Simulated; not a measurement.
A set of 12 reactions (atomization), with CCSD(T)/CBS values in kJ/mol:

| reaction | ΔE |
| --- | --- |
| `[F][Mg][F]` → 2 F• + Mg (atom) | 1041.7 |
| `[SiH3][AlH][SH]` → Al• + 5 H• + S• + Si• | 2205.1 |
| `[SiH3][InH2]` → 5 H• + In• + Si• | 1651.1 |
| `O=NF` → F• + N• + O• | 891.5 |
| `C[SiH2][BH][ZnH]` → B• + C• + 7 H• + Si• + Zn (atom) | 3260.7 |
| `[CH3][In][N]=C=O`• → 2 C• + 3 H• + In• + N• + O• | 3112.4 |
| `C[O][Ga]([CH3])[SH]` → 2 C• + Ga• + 7 H• + O• + S• | 4239.8 |
| `FC1=C[SiH2]N1` → 2 C• + F• + 4 H• + N• + Si• | 3469.2 |
| `O[SiH](F)CCl` → C• + Cl• + F• + 4 H• + O• + Si• | 3392.1 |
| `C[SiH]1SS1` → C• + 4 H• + 2 S• + Si• | 2726.2 |
| `O=COCI` → 2 C• + 3 H• + I• + 2 O• | 3101.0 |
| `CC(F)(F)C=O` → 3 C• + 2 F• + 4 H• + O• | 4160.7 |

Program: an electronic-structure code. Geometries: PBE0-D4/def2-TZVP. ΔE: electronic, gas phase. CCSD(T)/CBS is the MP2 limit (def2-TZVPP, def2-QZVPP) plus CCSD(T) − MP2 in def2-TZVPP, frozen cores. Small cases extrapolate CCSD(T) itself. Functionals use def2-TZVPP. B3LYP here is the variant with VWN-RPA as its local correlation; programs differ in this. Open shells (•) are unrestricted, without spin–orbit coupling. Spin–orbit coupling would lower the free atoms: a little for Al, B, C, Cl, F, O, S, Si; clearly for Ga; strongly for I, In. Elements past krypton have def2 core potentials. For Ga, I, In, Mg outer-core shells are correlated without core-valence functions, so the limit isn't a true one: a few kJ/mol of doubt a bond, and 10 to 20 or more in all where bonds break to atoms. Scalar relativity is left out up to krypton. One conformer a species, not always the lowest.

Task: Give the mean, mean absolute and largest difference (level minus CCSD(T)/CBS, kJ/mol) for: PBE-D4, r2SCAN-D4, PBE0-D4, B2PLYP, PBE, PBE0, B3LYP, MP2/def2-TZVPP, SCS-MP2/def2-TZVPP, CCSD(T)/def2-TZVPP, HF/def2-QZVPP, MP2/def2-QZVPP, SCS-MP2/def2-QZVPP, CCSD/CBS(def2). (Best estimate.)

Result: the program gave:
```json
{"level": "PBE-D4", "mean": "65.7", "mean absolute": "81.3", "largest": "163.4"}
{"level": "r2SCAN-D4", "mean": "13.6", "mean absolute": "19.4", "largest": "42.7"}
{"level": "PBE0-D4", "mean": "-3.4", "mean absolute": "28.3", "largest": "-55.5"}
{"level": "B2PLYP", "mean": "-37.3", "mean absolute": "38.1", "largest": "-65.9"}
{"level": "PBE", "mean": "50.1", "mean absolute": "70.4", "largest": "149.0"}
{"level": "PBE0", "mean": "-16.6", "mean absolute": "27.9", "largest": "-57.6"}
{"level": "B3LYP", "mean": "-37.3", "mean absolute": "39.7", "largest": "-75.3"}
{"level": "MP2/def2-TZVPP", "mean": "-20.9", "mean absolute": "36.2", "largest": "-87.1"}
{"level": "SCS-MP2/def2-TZVPP", "mean": "-43.4", "mean absolute": "43.4", "largest": "-64.1"}
{"level": "CCSD(T)/def2-TZVPP", "mean": "-80.8", "mean absolute": "80.8", "largest": "-108.2"}
{"level": "HF/def2-QZVPP", "mean": "-820.7", "mean absolute": "820.7", "largest": "-1225.5"}
{"level": "MP2/def2-QZVPP", "mean": "27.5", "mean absolute": "49.6", "largest": "84.6"}
{"level": "SCS-MP2/def2-QZVPP", "mean": "10.6", "mean absolute": "19.4", "largest": "32.6"}
{"level": "CCSD/CBS(def2)", "mean": "-51.6", "mean absolute": "51.6", "largest": "-79.1"}
```

The largest T1 diagnostic in the set is 0.021, for `O=NF` (customary mark 0.02).

CCSD(T)/CBS is a level of theory with its own doubt, and the functionals carry their triple-zeta basis error, so these figures describe this set and don't rank the functionals.

Wall times of runs on species here (3 to 12 atoms): PBE-D4/def2-TZVPP single point (12 runs), 0.6 to 16 s each on 2 to 4 threads, plus one NVIDIA H100 GPU for one of the runs; PBE0-D4/def2-TZVPP single point (12 runs), 0.61 to 18 s each on 2 to 4 threads, plus one NVIDIA H100 GPU for one of the runs; CCSD(T)/def2-QZVPP single point (3 runs), 15 s to 5.4 min each on 2 threads, plus one NVIDIA H100 GPU for 2 of the runs; MP2/def2-QZVPP single point (8 runs), 6.5 to 26 s each on 2 to 4 threads; CCSD(T)/def2-TZVPP single point (11 runs), 2.9 s to 19 min each on 2 to 4 threads, plus one NVIDIA H100 GPU for one of the runs; PBE0-D4/def2-TZVP vibrational analysis (10 runs), 9 s to 3.4 min each on 2 to 4 threads, plus one NVIDIA H100 GPU for one of the runs. They ran on various AMD EPYC and Arm Neoverse processors (where recorded). Some hosts and some GPUs were shared, and the program was a development build.
